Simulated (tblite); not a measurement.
Species: C5HFNS (doublet state).
InChI=1S/C5HFNS/c6-4-1-2-8-5(4)3-7/h1H

Computed values, GFN2-xTB/tblite, gas phase, harmonic and unscaled. The method is semi-empirical: single wavenumbers can be off by several per cent or more. Open shells enter through the occupations alone, without spin polarisation, and single modes of such species can be off by tens of per cent.

Harmonic wavenumbers (cm⁻¹): 122.2, 126.9, 243.8, 306.9, 330.4, 441.3, 492.5, 497.3, 533.6, 599.4, 682.5, 792.4, 828.2, 951.5, 1100.6, 1154.4, 1335.1, 1455.9, 1556.8, 2346.0, 3163.9.

A = 2525, B = 1891, C = 1081 MHz; mass 125.981 u (most abundant isotopes); point group Cs, symmetry number 1; spin multiplicity 2.

**Question.** What is the zero-point energy?

**Answer.** Half the sum of the wavenumbers: 9531 cm⁻¹ = 114.01 kJ/mol.

**Question.** What is S at 400 K and 1 bar for an ideal gas of classical rigid rotors and harmonic oscillators?

**Answer.** Translation 175.28, rotation 123.00, vibration 86.84, spin (R ln 2) 5.76: S = 390.9 J/(mol K).

**Question.** And Cp and H(400 K) − H(0)?

**Answer.** Cp = 129.81 J/(mol K), of which vibrations give 96.55 (their classical limit is 21 R = 174.6); H(400 K) − H(0) = 33.04 kJ/mol without the zero-point energy, 19.74 from vibrations.

**Question.** What must be added to the electronic energy to get the Gibbs energy at 400 K and 1 bar?

**Answer.** ZPE + [H(400 K) − H(0)] − T·S = 114.01 + 33.04 − 156.35 = -9.30 kJ/mol.

**Question.** Blend soft modes into free rotors: weight 1/[1 + (100 cm⁻¹/ν̃)⁴] for the oscillator and the rest for a rotor with moment μB/(μ + B), μ = h/(8π²ν), B = 10⁻⁴⁴ kg m². What vibrational entropy results?

**Answer.** 85.21 J/(mol K) in place of 86.84, which changes −T·S at 400 K by +0.65 kJ/mol.

Hindered rotation and anharmonicity are outside this model.

The GFN2-xTB harmonic vibrations run behind this (9 atoms in its input) took 0.18 s (wall time) on one thread of Arm Neoverse V2. The host was shared with other jobs.
